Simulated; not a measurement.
Correlation energies of CH5FOSSi (`OC(F)([SiH3])S`) by basis set

```
atom   x (Å)   y (Å)   z (Å)
  O1  -0.884  -0.168  -1.488
  C2  -0.404   0.308  -0.301
  F3  -0.151   1.670  -0.403
 Si4   1.216  -0.604   0.159
  S5  -1.689   0.077   0.989
  H6  -1.751   0.226  -1.660
  H7   2.240  -0.354  -0.887
  H8   1.663  -0.056   1.462
  H9   0.916  -2.050   0.271
 H10  -1.157   0.951   1.858
```

Charge 0, multiplicity 1. Geometry: relaxed with PBE0-D4/def2-TZVP. It is one conformer, not always the lowest. Frozen core, restricted reference. CBS rows extrapolate triple and quadruple zeta; past MP2 they add the triple-zeta difference.

| basis | HF (Eh) | MP2 corr. | CCSD corr. | (T) | CCSD(T) total |
| --- | --- | --- | --- | --- | --- |
| def2-TZVPP | ? | ? | ? | -0.03877 | ? |
| def2-QZVPP | ? | -1.04034 | – | – | – |
| CBS(def2) | -901.67449 | -1.10007 | -1.14388 | as TZ | -902.85714 |

(1) Fill in the withheld values. (Estimate.)

Results:

(1) Computed: def2-TZVPP HF (Eh): -901.64051; def2-TZVPP MP2 corr.: -0.95969; def2-TZVPP CCSD corr.: -1.00350; def2-TZVPP CCSD(T) total: -902.68278; def2-QZVPP HF (Eh): -901.67037.

Wall-clock times of runs on this molecule (10 atoms): PBE0-D4/def2-TZVPP single point, 2.5 s; MP2/def2-QZVPP single point, 16 s; PBE0-D4/def2-TZVP relaxation, 22 s; CCSD(T)/def2-TZVPP single point, 2 min. They ran on 4 threads of Arm Neoverse V2. The hosts were shared, and the program was a development build.
